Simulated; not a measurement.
Bi XI, 73 electrons, occupied as [Kr] 4d10 4f14 5s1.5 5p6 5d5 6d0.5 (fractional occupations, a model configuration).

Calculated with a radial shooting solver on a logarithmic mesh with Libxc functionals: scalar-relativistic Kohn-Sham, PBE, spin-polarised, spherical densities, point nucleus; open shells are filled with parallel spins first (spin-orbit coupling, left out, can overturn this in heavy ions).

Energy parts (eV):
total: -584995.09
kinetic: 663929.01
electron-nucleus: -1450085.34
Hartree: 211731.36
exchange-correlation: -10570.11

Orbitals (lengths in bohr, moments of r in powers of bohr):
| orbital | occ. | eigenvalue (eV) | <1/r> |
|---|---|---|---|
| 1s up | 1 | -90865.48 | 103.4 |
| 1s down | 1 | -90865.36 | 103.4 |
| 2s up | 1 | -16470.37 | 24.28 |
| 2s down | 1 | -16469.50 | 24.28 |
| 2p up | 3 | -14110.81 | 21.22 |
| 2p down | 3 | -14110.08 | 21.22 |
| 3s up | 1 | -4107.332 | 8.997 |
| 3s down | 1 | -4106.933 | 8.997 |
| 3p up | 3 | -3433.412 | 8.111 |
| 3p down | 3 | -3432.977 | 8.111 |
| 3d up | 5 | -2758.011 | 7.605 |
| 3d down | 5 | -2757.343 | 7.605 |
| 4s up | 1 | -1075.389 | 3.883 |
| 4s down | 1 | -1074.505 | 3.882 |
| 4p up | 3 | -854.4083 | 3.484 |
| 4p down | 3 | -853.5538 | 3.484 |
| 4d up | 5 | -602.2689 | 3.137 |
| 4d down | 5 | -601.2486 | 3.138 |
| 4f up | 7 | -324.4793 | 2.758 |
| 4f down | 7 | -323.2023 | 2.765 |
| 5s up | 1 | -324.4217 | 1.686 |
| 5s down | 0.5 | -319.0322 | 1.699 |
| 5p up | 3 | -259.2534 | 1.479 |
| 5p down | 3 | -253.1300 | 1.489 |
| 5d up | 5 | -182.5158 | 1.233 |
| 5d down | 0 | -176.1172 | 1.232 |
| 6s up | 0 | -140.9429 | 0.8392 |
| 6s down | 0 | -136.8000 | 0.8294 |
| 6p up | 0 | -118.9650 | 0.7422 |
| 6p down | 0 | -115.2053 | 0.7377 |
| 6d up | 0.5 | -92.0318 | 0.6258 |

The highest occupied level is 6d up at -92.032 eV. The configuration is held as typed, so some empty levels lie below it. Spin moment in Bohr magnetons: 6. Summed over all electrons, <r^2> = 22.62 bohr^2, which gives a Langevin (diamagnetic) susceptibility term of -17.9 x 10^-6 cm^3/mol. The density falls to 0.001 e/bohr^3 at r = 3.00 bohr.

Cost: the calculation behind this needed 0.35 s of wall time on one thread (processor not recorded).
